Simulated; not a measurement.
Ionisation ladder of aluminium, from Al I to Al XIII. Each ion is in the ground configuration listed by NIST, and IE = E(next ion) - E(this ion), with E = 0 for the bare nucleus. Calculated with a radial shooting solver on a logarithmic mesh with Libxc functionals: Dirac Kohn-Sham, exchange-only PBE, spin-unpolarised, spherical densities, finite nucleus; open shells fill j = l - 1/2 first; Fermi nuclear charge, rms radius 3.061 fm.

species  configuration  E (hartree)  IE, Delta-SCF (eV)  <r> HOMO (bohr)  IE, NIST (eV)       kind  error (eV)
Al I      [Ne] 3s2 3p1   -242.23939               5.122             3.66          5.986       exp.      -0.864
Al II         [Ne] 3s2   -242.05115              18.507             2.40         18.829       exp.      -0.322
Al III        [Ne] 3s1   -241.37104              28.079             2.22         28.448       exp.      -0.369
Al IV             [Ne]   -240.33917              119.64            0.599         119.99       exp.        -0.4
Al V      [He] 2s2 2p5   -235.94244              155.65            0.567         153.83  semi-emp.        +1.8
Al VI     [He] 2s2 2p4   -230.22225              194.61            0.540         190.49  semi-emp.        +4.1
Al VII    [He] 2s2 2p3   -223.07064              236.33            0.516          241.8  semi-emp.        -5.4
Al VIII   [He] 2s2 2p2   -214.38563              281.36            0.493          284.6  semi-emp.        -3.3
Al IX     [He] 2s2 2p1   -204.04581              328.17            0.473         330.21  semi-emp.        -2.0
Al X          [He] 2s2   -191.98564              398.31            0.522          398.7  semi-emp.        -0.3
Al XI         [He] 2s1   -177.34797              439.75            0.511         442.01     theory        -2.3
Al XII            [He]   -161.18757              2102.2            0.119         2086.0     theory       +16.2
Al XIII            1s1    -83.93253              2283.9            0.116         2304.1     theory       -20.2

Reference values: NIST Atomic Spectra Database (exp. = measured, semi-emp. = semi-empirical, theory = theoretical value adopted there). The ionisation energy per charge of the ion left behind rises most, in proportion, at Al XII ([He]), from 39.977 to 175.18 eV. Against the entries that are not theoretical the mean signed error is -1.8 % and the largest -14.4 %. Spin polarisation and multiplet splitting are left out, so open shells lie too high by an amount that depends on their filling.

Beside tabulated values, note that spin-unpolarised runs miss the spin-polarisation part of the exchange energy of open shells.

Time and hardware: 13 timed runs behind this took 0.01 to 0.07 s of wall time each (median 0.03 s), on one thread (processor not recorded).
